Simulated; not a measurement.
Input (BLYP/def2-TZVPD):

Input:
```yaml
crystal:
  periodic: [false, false, false]
  atoms:
    - {symbol: Zn, position_ang: [0.00000000, 0.00000000, 0.00000000]}
    - {symbol: Br, position_ang: [-0.00000000, -0.00000000, -2.27035735]}
    - {symbol: Br, position_ang: [0.00000000, 0.00000000, 2.27035735]}
basis:
  gaussian:
    orbitals: def2-TZVPD
hamiltonian:
  xc: {name: BLYP}
total_charge: 1
magnetization: {spin_polarized: true, initial_magnetization: 1}
output: {forces: true}
```

Output:

```
WARN dft: RAYON_NUM_THREADS=1 ignored (pool sized by the plan → 1); use --threads N
Functional definition: BLYP
integrals: 0.12 GiB planned
1304 factors; their error is unknown
mean field: 0.79 GiB planned
mean field evaluation 1: about -188500.4928 eV, gradient 5.9e1 eV
mean field evaluation 2: about -188454.6648 eV, gradient 1.5e2 eV
mean field evaluation 4: about -188508.5932 eV, gradient 1.2e1 eV
mean field evaluation 8: about -188509.4573 eV, gradient 2.8e0 eV
mean field evaluation 16: about -188509.4643 eV, gradient 6.9e-4 eV
mean field evaluation 32: about -188509.5020 eV, gradient 4.8e-3 eV
mean field evaluation 64: about -188509.1756 eV, gradient 4.9e-1 eV
mean field -188509.46433094 eV, -6927.5950378578 hartree, gradient 4.3e-6 eV, S^2 0.752147; 7 other end points of the search recorded, 0 dependent functions left out
the calculation of the forces begins
reference -188509.46466427 eV, -6927.5950501076 hartree; 50, 49 occupied and 115, 116 virtual orbitals, 1304 factors
Total energy: -188509.46466427 eV, -6927.5950501076 hartree
Atom 0 at     0.000000     0.000000     0.000000 Å, force    -0.000000    -0.000000     0.000000 eV/Å
Atom 1 at    -0.000000    -0.000000    -2.270357 Å, force     0.000000     0.000000    -0.212038 eV/Å
Atom 2 at     0.000000     0.000000     2.270357 Å, force     0.000000     0.000000     0.212038 eV/Å
Dipole moment:    -0.000000     0.000000    -0.000000 e Å
```
